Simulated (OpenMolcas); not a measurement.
Cm5+: moving or changing the point charges

Cm5+ among 6 point charges of -1 e arranged as a trigonal antiprism (D3d), 2.6 Å from the ion, with a polar angle of 60.2° against the regular 54.74°.

- Program: OpenMolcas
- Method: CASSCF
- Basis: ANO-RCC-VDZP [8s7p5d3f1g]
- Scalar Hamiltonian: DKH2, point nucleus
- Active space: 5 electrons in 7 orbitals (5f)
- State averaging: 2S+1 = 6 odd, 21 roots; 2S+1 = 4 odd, 148 roots kept (CI in the orbitals of an earlier block, 108 in the spin-orbit step); 2S+1 = 2 odd, 150 roots kept (CI in the orbitals of an earlier block, 41 in the spin-orbit step)
- Spin-orbit coupling: RASSI with atomic mean-field integrals over the reference wave functions

Runs around this geometry, states (labels of D3, the rotations of D3d). Energies in cm-1 above the lowest state or level, χT in cm3 K/mol.

| R (Å) | q (e) | Ground state | First state of that spin | First gap with spin-orbit (degeneracies) | Width of lowest J | χT at 300 K |
| --- | --- | --- | --- | --- | --- | --- |
| 2.6 | -0.5 | 6E | 6E 183.1 | 188.0 (2, 2) | 269 | 0.178 |
| 2.6 | -1 | 6E | 6E 367.4 | 378.1 (2, 2) | 539 | 0.166 |
| 2.9 | -1 | 6E | 6E 249.3 | 268.7 (2, 2) | 388 | 0.174 |
| 2.98 | -1 | 6E | 6E 226.8 | 247.0 (2, 2) | 357 | 0.175 |

Taking the width of the lowest J multiplet as R^-n, n = -ln(357 / 539) / ln(2.98 / 2.6) = 3.0 between the shortest and longest distance.

Scaling the charges by -0.5 / -1 = 0.50 scales the width of the lowest J multiplet by 269 / 539 = 0.50; with fixed orbitals a first-order splitting would follow the charge.

High states are left out of the spin-orbit mixing, so the order of close 5f levels may be wrong. This is an electrostatic model: the charges have no orbitals. No measured value stands beside these numbers.

Cost: 4 timed runs behind this took 83 s to 2.1 min of wall time each, on one thread of Arm Neoverse V1 (where recorded). Launch command: `OMP_NUM_THREADS=1 MOLCAS_MEM=2252 MOLCAS_PROJECT=a pymolcas a.inp > a.log`. Some hosts were shared with other jobs.
